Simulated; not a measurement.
Values are calculated unless marked as measured or tabulated.
Problem. Level of theory: scalar-relativistic Kohn-Sham, PBE, spin-unpolarised, spherical densities, point nucleus (a radial shooting solver on a logarithmic mesh with Libxc functionals). Each species is in its NIST ground configuration. Rank Hs, Db, Bh, Sg, Rf by radius at which the density is 0.001 e/bohr^3 (bohr), largest first.

Solution. Rf 4.98, Db 4.90, Sg 4.81, Bh 4.71, Hs 4.62.

Run times: 10 timed runs behind this took 0.2 to 0.22 s of wall time each (median 0.21 s), on one thread (processor not recorded).
